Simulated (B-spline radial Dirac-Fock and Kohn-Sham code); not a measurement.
**Form factor and incoherent scattering function of Lr⁸²⁺**

System: lawrencium as Lr⁸²⁺, configuration [Ar] 3d3.

Level of theory: configuration-average Dirac-Fock orbitals; a radial atomic solver. f₀ is the Fourier transform of the spherical electron density, S the Waller-Hartree incoherent function, and s = sin θ/λ.

| s (Å⁻¹) | f₀ | S |
| --- | --- | --- |
| 0 | 21.000 | 0.000 |
| 0.05 | 20.996 | 0.004 |
| 0.1 | 20.985 | 0.015 |
| 0.15 | 20.967 | 0.034 |
| 0.2 | 20.941 | 0.060 |
| 0.25 | 20.908 | 0.093 |
| 0.3 | 20.867 | 0.134 |
| 0.35 | 20.820 | 0.182 |
| 0.4 | 20.765 | 0.237 |
| 0.45 | 20.703 | 0.299 |
| 0.5 | 20.634 | 0.368 |
| 0.6 | 20.477 | 0.525 |
| 0.7 | 20.292 | 0.708 |
| 0.8 | 20.083 | 0.914 |
| 0.9 | 19.849 | 1.142 |
| 1 | 19.593 | 1.389 |
| 1.1 | 19.316 | 1.655 |
| 1.2 | 19.020 | 1.936 |
| 1.4 | 18.375 | 2.538 |
| 1.6 | 17.672 | 3.178 |
| 1.8 | 16.927 | 3.843 |
| 2 | 16.153 | 4.517 |
| 2.5 | 14.183 | 6.179 |
| 3 | 12.304 | 7.719 |
| 3.5 | 10.641 | 9.088 |
| 4 | 9.256 | 10.279 |
| 5 | 7.306 | 12.183 |
| 6 | 6.164 | 13.595 |

f₀ starts at the number of electrons, 21, and has fallen to half at s ≈ 3.55 Å⁻¹. The sum of ⟨r²⟩ over the electrons is 0.2011 bohr².

Values without a named source are computed, but for edge energies of neutral atoms, which are taken from tables.
